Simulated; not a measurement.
Geometry (Å), basis def2-TZVP:
```xyz
3

Ga     0.78830     0.36508     0.24059
I     -0.69566     1.53078    -1.57768
I     -0.04233    -1.88273     1.30092
```

Output of a run of the program:

```
WARN dft: RAYON_NUM_THREADS=1 ignored (pool sized by the plan → 1); use --threads N
Functional definition: B3LYP
integrals: 0.12 GiB planned
1325 factors; integrals over basis functions are off by at most 2.4e-4 eV
mean field: 1.43 GiB planned
mean field evaluation 1: about -68587.9615 eV, gradient 1.7e1 eV
mean field evaluation 2: about -68586.0441 eV, gradient 2.9e1 eV
mean field evaluation 4: about -68588.9502 eV, gradient 7.4e-1 eV
mean field evaluation 8: about -68588.9644 eV, gradient 2.0e-2 eV
mean field evaluation 16: about -68588.9644 eV, gradient 5.6e-5 eV
mean field -68588.96436219 eV, -2520.5979490406 hartree, gradient 5.6e-5 eV, S^2 0.754704; 0 other end points of the search recorded, 0 dependent functions left out
the calculation of the forces begins
reference -68588.96457246 eV, -2520.5979567681 hartree; 41, 40 occupied and 107, 108 virtual orbitals, 1325 factors
relax step   1: F+E_penalty+E_count = -68589.18454597 eV  Δ(F+E_penalty+E_count) = +0.000e0 eV  max|allowed force component| = 3.667e-1 eV/Å  Δτ_max = 0.0000 Å  (32 SCF iters, accepted)
these checks for a lower state are left out or cut short: starts, cluster_reference, orbital_swaps, neighbouring_geometries, increment
integrals: 0.12 GiB planned
1325 factors; integrals over basis functions are off by at most 2.5e-4 eV
mean field: 1.42 GiB planned
mean field -68588.98476194 eV, -2520.5986987177 hartree, gradient 9.7e-6 eV, S^2 0.754212; 0 other end points of the search recorded, 0 dependent functions left out
the calculation of the forces begins
reference -68588.98497032 eV, -2520.5987063756 hartree; 41, 40 occupied and 107, 108 virtual orbitals, 1325 factors
relax step   2: F+E_penalty+E_count = -68589.20703512 eV  Δ(F+E_penalty+E_count) = -2.249e-2 eV  max|allowed force component| = 2.808e-2 eV/Å  Δτ_max = 0.0472 Å  (34 SCF iters, accepted)
these checks for a lower state are left out or cut short: starts, cluster_reference, orbital_swaps, neighbouring_geometries, increment
integrals: 0.12 GiB planned
1325 factors; integrals over basis functions are off by at most 2.5e-4 eV
mean field: 1.42 GiB planned
mean field evaluation 32: about -68588.9849 eV, gradient 2.3e-5 eV
mean field -68588.98492257 eV, -2520.5987046205 hartree, gradient 2.3e-5 eV, S^2 0.754180; 0 other end points of the search recorded, 0 dependent functions left out
the calculation of the forces begins
reference -68588.98513083 eV, -2520.5987122740 hartree; 41, 40 occupied and 107, 108 virtual orbitals, 1325 factors
relax step   3: F+E_penalty+E_count = -68589.20715563 eV  Δ(F+E_penalty+E_count) = -1.205e-4 eV  max|allowed force component| = 2.999e-3 eV/Å  Δτ_max = 0.0058 Å  (30 SCF iters, accepted)
these checks for a lower state are left out or cut short: starts, cluster_reference, orbital_swaps, neighbouring_geometries, increment
integrals: 0.12 GiB planned
1325 factors; integrals over basis functions are off by at most 2.5e-4 eV
mean field: 1.41 GiB planned
mean field -68588.98500797 eV, -2520.5987077590 hartree, gradient 2.1e-5 eV, S^2 0.754185; 0 other end points of the search recorded, 0 dependent functions left out
the calculation of the forces begins
reference -68588.98521625 eV, -2520.5987154133 hartree; 41, 40 occupied and 107, 108 virtual orbitals, 1325 factors
relax step   4: F+E_penalty+E_count = -68589.20715793 eV  Δ(F+E_penalty+E_count) = -2.301e-6 eV  max|allowed force component| = 8.656e-5 eV/Å  Δτ_max = 0.0009 Å  (25 SCF iters, accepted)
integrals: 0.12 GiB planned
1325 factors; integrals over basis functions are off by at most 2.5e-4 eV
mean field: 1.41 GiB planned
mean field -68588.98500797 eV, -2520.5987077590 hartree, gradient 2.1e-5 eV, S^2 0.754185; 1 other end points of the search recorded, 0 dependent functions left out
the calculation of the forces begins
reference -68588.98521625 eV, -2520.5987154133 hartree; 41, 40 occupied and 107, 108 virtual orbitals, 1325 factors
Total energy: -68589.20736622 eV, -2520.6068792739 hartree
Atom 0 at     0.741937     0.343417     0.225404 Å, force    -0.000010    -0.000005    -0.000003 eV/Å
Atom 1 at    -0.669960     1.528477    -1.559004 Å, force    -0.000011     0.000087    -0.000069 eV/Å
Atom 2 at    -0.021667    -1.858760     1.297438 Å, force     0.000021    -0.000082     0.000073 eV/Å
Dipole moment:     0.234524     0.109648     0.076796 e Å
```

Question: Write an input that produces this run.

Answer: Several could match; the one computed here: 
Input:
```yaml
crystal:
  periodic: [false, false, false]
  atoms:
    - {symbol: Ga, position_ang: [0.78830130, 0.36508439, 0.24059277]}
    - {symbol: I, position_ang: [-0.69565919, 1.53077998, -1.57767810]}
    - {symbol: I, position_ang: [-0.04233155, -1.88272981, 1.30092363]}
basis:
  gaussian:
    orbitals: def2-TZVP
hamiltonian:
  xc: b3lyp
  dispersion: d3bj
magnetization: {spin_polarized: true, initial_magnetization: 1}
relax: {f_tol: 0.002, max_steps: 150}
```
